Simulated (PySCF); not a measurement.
## 29Si chemical shifts

Theory: GIAO PBE0/pcSseg-1 shieldings, geometry: GFN2-xTB, in PySCF 2.14 (one conformer, averaged over atoms made equivalent by symmetry, fast rotation or ring inversion, non-relativistic Hamiltonian, gas phase).

Shieldings were converted by a linear fit to measured shifts: 29Si (scatter 8.9 ppm rms, 25.8 ppm with the 6 outliers that the fit left out vs TMS, solution or neat liquid). Occasional misses reach two or three times the rms, and more in compound classes unlike the fitted ones.

**Question.** Give the 29Si shifts of `CCS[SiH]([SiH3])[SiH3]`, `C[SiH2][Si@H](C)S`, `CN[C@H]1C=C[SiH2][SiH2]1`, `CC[Si@H]([SiH3])CC#N`, `C#C[SiH2][Si@H](C)NC`.

**Answer.** 
| compound | environment | δ (ppm) |
| --- | --- | --- |
| [CH3:1][CH2:2][S:3][SiH:4]([SiH3:5])[SiH3:6] | Si4: silicon bonded to S, 2 Si, H | -43.0 |
| [CH3:1][CH2:2][S:3][SiH:4]([SiH3:5])[SiH3:6] | Si5/6: silicon bonded to Si, 3 H (×2) | -97.0 |
| [CH3:1][SiH2:2][Si@H:3]([CH3:4])[SH:5] | Si3: silicon bonded to C, S, Si, H | -27.9 |
| [CH3:1][SiH2:2][Si@H:3]([CH3:4])[SH:5] | Si2: silicon bonded to C, Si, 2 H | -66.9 |
| [CH3:1][NH:2][C@H:3]1[CH:4]=[CH:5][SiH2:6][SiH2:7]1 | Si7: silicon bonded to C, Si, 2 H, in a 5-membered ring | -60.9 |
| [CH3:1][NH:2][C@H:3]1[CH:4]=[CH:5][SiH2:6][SiH2:7]1 | Si6: silicon bonded to C, Si, 2 H, in a 5-membered ring | -72.4 |
| [CH3:1][CH2:2][Si@H:3]([SiH3:4])[CH2:5][C:6]#[N:7] | Si3: silicon bonded to 2 C, Si, H | -34.4 |
| [CH3:1][CH2:2][Si@H:3]([SiH3:4])[CH2:5][C:6]#[N:7] | Si4: silicon bonded to Si, 3 H | -107.8 |
| [CH:1]#[C:2][SiH2:3][Si@H:4]([CH3:5])[NH:6][CH3:7] | Si4: silicon bonded to C, N, Si, H | -29.1 |
| [CH:1]#[C:2][SiH2:3][Si@H:4]([CH3:5])[NH:6][CH3:7] | Si3: silicon bonded to C, Si, 2 H | -98.7 |

**Question.** Match the shifts -10.8, -44.4, -64.2 ppm to `[SiH3]C([SiH3])CS`, `CO[C@@H]([SiH2]C=C=O)SC`, `C=C1[C@@H](OC)CS[Si@@H]1O`.

**Answer.** -10.8: C=C1[C@@H](OC)CS[Si@@H]1O (silicon bonded to C, O, S, H, in a 5-membered ring); -44.4: CO[C@@H]([SiH2]C=C=O)SC (silicon bonded to 2 C, 2 H); -64.2: [SiH3]C([SiH3])CS (silicon bonded to C, 3 H).

Cost: 8 timed runs behind this (PBE0/pcSseg-1 NMR shielding; inputs of 15 to 19 atoms) took 43 s to 2.1 min of wall time each (median 55 s), on one thread of Arm Neoverse N1 or Intel Xeon at 2.5 GHz. The hosts were shared, so the times are rough.
